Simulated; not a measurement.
Values are calculated unless marked as measured or tabulated.
All-electron atom: Fm XXII in [Xe] 4f14 5d10 6s1 (the NIST ground configuration). Code: a radial shooting solver on a logarithmic mesh with Libxc functionals. Model: non-relativistic Kohn-Sham, PBE, spin-polarised, spherical densities, point nucleus; open shells are filled with parallel spins first (spin-orbit coupling, left out, can overturn this in heavy ions); relativity is left out, which matters for an element this heavy.

Unscreened Slater integrals over Kohn-Sham orbitals (hartree). They are taken over the spin-up orbitals.

F0(6s,6s): 0.79308
F0(6s,5d): 0.92990
G2(6s,5d): 0.10767
F0(6s,5p): 0.94003
G1(6s,5p): 0.087916
F0(6s,5s): 0.94454
G0(6s,5s): 0.062428
F0(5d,5d): 1.3017
F2(5d,5d): 0.69441
F4(5d,5d): 0.47959
F0(5d,5p): 1.3346
F2(5d,5p): 0.71458
G1(5d,5p): 0.90743
G3(5d,5p): 0.58036
F0(5d,5s): 1.3494
G2(5d,5s): 0.70858
F0(5p,5p): 1.3711
F2(5p,5p): 0.74227
F0(5p,5s): 1.3874
G1(5p,5s): 0.96469
F0(5s,5s): 1.4047

Cost: the run behind this took 0.21 s of wall time on one thread (processor not recorded).
